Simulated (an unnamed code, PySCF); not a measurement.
Gas-phase reaction (SMILES): CO[Si](Cl)(Cl)OC + 6 [H][H] (H2) → 2 C (CH4) + 2 Cl (HCl) + 2 O (H2O) + [SiH4] (SiH4); energy of full hydrogenation.

Each molecule is optimised on its own at B3LYP-D3(BJ)/def2-TZVP (unnamed code), one conformer each, not searched for the lowest. Correlated levels leave the core frozen unless marked. Spin-orbit coupling is left out. No relativistic terms. Basis-set limits of correlation are two-point, X^-3; Hartree-Fock from the larger set. Thermal terms are rigid-rotor harmonic-oscillator values from B3LYP-D3(BJ) frequencies (unnamed code or PySCF) at 298.15 K and 1 atm. 1 Eh = 627.5095 kcal/mol.

```json
[
 {"species": "CO[Si](Cl)(Cl)OC", "E, CCSD(T)/CBS(cc-pV(T+d)Z,cc-pV(Q+d)Z) (unnamed code) (Eh)": "-1438.87098", "E, wB97X-V/def2-TZVPD (unnamed code) (Eh)": "-1440.24019", "H - E (Eh)": "0.10055"},
 {"species": "[H][H] (H2)", "E, CCSD(T)/CBS(cc-pV(T+d)Z,cc-pV(Q+d)Z) (unnamed code) (Eh)": "-1.17450", "E, wB97X-V/def2-TZVPD (unnamed code) (Eh)": "-1.17238", "H - E (Eh)": "0.01336"},
 {"species": "C (CH4)", "E, CCSD(T)/CBS(cc-pV(T+d)Z,cc-pV(Q+d)Z) (unnamed code) (Eh)": "-40.45816", "E, wB97X-V/def2-TZVPD (unnamed code) (Eh)": "-40.51531", "H - E (Eh)": "0.04840"},
 {"species": "Cl (HCl)", "E, CCSD(T)/CBS(cc-pV(T+d)Z,cc-pV(Q+d)Z) (unnamed code) (Eh)": "-460.37849", "E, wB97X-V/def2-TZVPD (unnamed code) (Eh)": "-460.74931", "H - E (Eh)": "0.01000"},
 {"species": "O (H2O)", "E, CCSD(T)/CBS(cc-pV(T+d)Z,cc-pV(Q+d)Z) (unnamed code) (Eh)": "-76.37426", "E, wB97X-V/def2-TZVPD (unnamed code) (Eh)": "-76.43464", "H - E (Eh)": "0.02495"},
 {"species": "[SiH4] (SiH4)", "E, CCSD(T)/CBS(cc-pV(T+d)Z,cc-pV(Q+d)Z) (unnamed code) (Eh)": "-291.45815", "E, wB97X-V/def2-TZVPD (unnamed code) (Eh)": "-291.83995", "H - E (Eh)": "0.03520"}
]
```

Work out ΔE and ΔH at 298.15 K at the first level, then ΔH at the second.


1. ΔE = [2×(-40.45816) + 2×(-460.37849) + 2×(-76.37426) + (-291.45815)] - [(-1438.87098) + 6×(-1.17450)] = 0.03801 Eh = 23.9 kcal/mol at CCSD(T)/CBS(cc-pV(T+d)Z,cc-pV(Q+d)Z).
2. The terms H - E add up to 0.02119 Eh, so ΔH = (0.03801 + (0.02119))×627.5095 = 37.1 kcal/mol.
3. At wB97X-V/def2-TZVPD the same steps give ΔE = 22.6 and ΔH = 35.9 kcal/mol, a shift of -1.2 from the first level.
4. These values are not checked against measurement here, since the tables used lack a sound gas-phase enthalpy of formation for at least one species.
